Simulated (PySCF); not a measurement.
Nonlinear optical response: `CC(=O)B1NBN(O)BN1`, C$_{2}$H$_{8}$B$_{3}$N$_{3}$O$_{2}$

Molfile (atoms numbered from 1):
```
C2H8B3N3O2
     RDKit          3D

 18 18  0  0  0  0  0  0  0  0999 V2000
    3.0577    0.1597    0.6760 C   0  0  0  0  0  0  0  0  0  0  0  0
    2.0573    0.2705   -0.4468 C   0  0  0  0  0  0  0  0  0  0  0  0
    2.4160    0.5081   -1.5860 O   0  0  0  0  0  0  0  0  0  0  0  0
    0.4806    0.0804   -0.1752 B   0  0  0  0  0  0  0  0  0  0  0  0
   -0.3816    0.2119   -1.2941 N   0  0  0  0  0  0  0  0  0  0  0  0
   -1.7898    0.0698   -1.1920 B   0  0  0  0  0  0  0  0  0  0  0  0
   -2.3233   -0.2150    0.0990 N   0  0  0  0  0  0  0  0  0  0  0  0
   -3.6912   -0.3703    0.2736 O   0  0  0  0  0  0  0  0  0  0  0  0
   -1.5165   -0.3618    1.2665 B   0  0  0  0  0  0  0  0  0  0  0  0
   -0.1053   -0.2060    1.0891 N   0  0  0  0  0  0  0  0  0  0  0  0
    4.0775    0.3118    0.2981 H   0  0  0  0  0  0  0  0  0  0  0  0
    2.9841   -0.8310    1.1553 H   0  0  0  0  0  0  0  0  0  0  0  0
    2.8365    0.9083    1.4553 H   0  0  0  0  0  0  0  0  0  0  0  0
    0.0708    0.4162   -2.1801 H   0  0  0  0  0  0  0  0  0  0  0  0
   -2.5418    0.1806   -2.1348 H   0  0  0  0  0  0  0  0  0  0  0  0
   -4.0709   -0.2087   -0.5996 H   0  0  0  0  0  0  0  0  0  0  0  0
   -2.0136   -0.6033    2.3352 H   0  0  0  0  0  0  0  0  0  0  0  0
    0.4828   -0.3058    1.9065 H   0  0  0  0  0  0  0  0  0  0  0  0
  1  2  1  0
  2  3  2  0
  2  4  1  0
  4  5  1  0
  5  6  1  0
  6  7  1  0
  7  8  1  0
  7  9  1  0
  9 10  1  0
 10  4  1  0
  1 11  1  0
  1 12  1  0
  1 13  1  0
  5 14  1  0
  6 15  1  0
  8 16  1  0
  9 17  1  0
 10 18  1  0
M  END
```

Computed, not measured: quadratic response CAM-B3LYP/aug-cc-pVDZ first hyperpolarisability, Taylor convention, gas phase (PySCF). Geometry: PBE0-D3(BJ)/def2-SVP.

Q: Give β for the processes computed.

A: In au, Taylor convention; the vector part is βᵢ = ⅓ Σⱼ (βᵢⱼⱼ + βⱼᵢⱼ + βⱼⱼᵢ); β∥ is 3/5 of the vector part along the dipole, the dipole points from − to +:
| process | λ (nm) | β vector norm | β∥ | β HRS | depolarisation ratio |
| --- | --- | --- | --- | --- | --- |
| static β(0;0,0) | ∞ | 397.2 | -56.6 | 155.4 | 6.22 |
| second harmonic β(−2ω;ω,ω) | 1907 | 435.8 | -59.7 | 170.7 | 6.17 |
| Pockels β(−ω;ω,0) | 1907 | 409.6 | -57.6 | – | – |
| second harmonic β(−2ω;ω,ω) | 1064 | 542.3 | -67.7 | 212.9 | 6.06 |
| Pockels β(−ω;ω,0) | 1064 | 438.8 | -59.9 | – | – |

Q: Which lowest excitations, dipole and polarisabilities go with it?

A: S1 3.45 eV (f = 0.000); S2 5.56 eV (f = 0.165); S3 5.75 eV (f = 0.016); dipole 1.28 D; isotropic α 94.7 au static, 95.0 au at 1907 nm, 95.7 au at 1064 nm, 95.9 au at 953.5 nm, 98.9 au at 532 nm.

The PySCF run behind this (18 atoms in its input) took 1.8 min of wall time on one thread of Intel Xeon Platinum 8488C, with a peak memory of 1.3 GiB. The host was shared with other jobs.
